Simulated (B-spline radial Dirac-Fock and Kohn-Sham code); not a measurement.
# Core and valence levels of Am⁶³⁺

System: the Am⁶³⁺ ion, [Ar] 3d10 4s2 4p2; nuclear rms radius 5.9048 fm (A = 243).

Level of theory: Dirac-Fock energy differences between relaxed states, corrected for Breit and QED terms; an atomic code on a B-spline grid. No correlation. Energies are counted from the vacuum level.

All terms are in eV, carry their sign (relaxation lowers the binding energy) and add up to the binding energy; ⟨r⟩ is the mean radius of the orbital in the initial state.

```
subshell  −ε (Koopmans)  relaxation    Gaunt  retardation      QED  binding energy  ⟨r⟩ (bohr)
       K       129858.4      -62.98  -594.40        57.23  -287.67        128970.6       0.013
      L1        27883.7      -23.21   -75.27         6.05   -48.86         27742.4       0.054
      L2        27041.8      -28.59  -124.77        11.44    -4.71         26895.2       0.043
      L3        22524.2      -22.69   -78.31        18.78    -6.66         22435.4       0.054
      M1         9891.0       -4.45   -17.28         1.59   -11.95          9858.9       0.138
      M2         9517.4       -5.47   -27.56         2.25    -1.57          9485.1       0.129
      M3         8412.8       -4.03   -17.27         4.30    -1.97          8393.8       0.147
      M4         7853.9       -5.73   -13.05         1.38     0.71          7837.2       0.126
      M5         7632.4       -5.13    -9.58         1.51     0.17          7619.4       0.131
      N1         4813.8       -0.49    -6.11         0.69    -4.06          4803.9       0.274
    N2,3         4405.8       -0.46    -7.10         1.41    -0.64          4399.0       0.293
```

For the deepest level, K (1s), the Breit terms make up -0.417 % of the binding energy, QED -0.223 % and orbital relaxation -0.049 %.

Spin-orbit splittings: 2p 4459.8 eV, 3p 1091.2 eV, 3d 217.8 eV.

Going to the tabulated ground configuration of the next ion removes an electron from N2,3 (4p), computed at 4399.0 eV. NIST lists 4642 ± 19 eV as the ionisation energy of this species (theoretical), +243.03 eV from the computed value. Where a p, d or f shell is open in either ion the computed value averages over both j values and all terms, while the table refers to the lowest levels; that difference holds spin-orbit splitting (largest in heavy or highly charged ions), term energies where several electrons share open shells, and correlation, and it can reach 10 % or more.
